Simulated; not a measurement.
Values are calculated unless marked as measured or tabulated.
Fractional charge and spin in the 6d shell of thorium: the spin-up occupation runs from 0 to 1 and the spin-down occupation from 0 to 1; the fullest corner is Th, [Rn] 7s2 6d(up 1, down 1). Level of theory: scalar-relativistic Kohn-Sham, BLYP, spin-polarised, spherical densities, point nucleus (a radial shooting solver on a logarithmic mesh with Libxc functionals). Energy (eV) minus the two flat planes that join the four corners (they meet along the diagonal where the two added fractions sum to one electron); zero is where a piecewise linear energy would lie.

| down \ up | 0 | 0.25 | 0.5 | 0.75 | 1 |
|---|---|---|---|---|---|
| 0 | 0.000 | -0.690 | -0.912 | -0.678 | 0.000 |
| 0.25 | -0.690 | -0.882 | -0.620 | 0.083 | -0.591 |
| 0.5 | -0.912 | -0.620 | 0.110 | -0.538 | -0.776 |
| 0.75 | -0.678 | 0.083 | -0.538 | -0.751 | -0.573 |
| 1 | 0.000 | -0.591 | -0.776 | -0.573 | 0.000 |

Corners above the fullest one (they belong to Th+ and the next ion): (up 1, down 0) 5.892 eV, (up 0, down 1) 5.892 eV, (up 0, down 0) 18.999 eV. With half an added electron in each spin the energy lies 0.110 eV from the planes, and with half an added electron in spin up alone -0.912 eV. The planes are only a guide here: the flat-plane condition holds for ground states with one frontier orbital, while this shell is degenerate and averaged over m.

Time and hardware: 15 timed runs behind this took 0.36 to 0.39 s of wall time each (median 0.38 s), on one thread (processor not recorded).
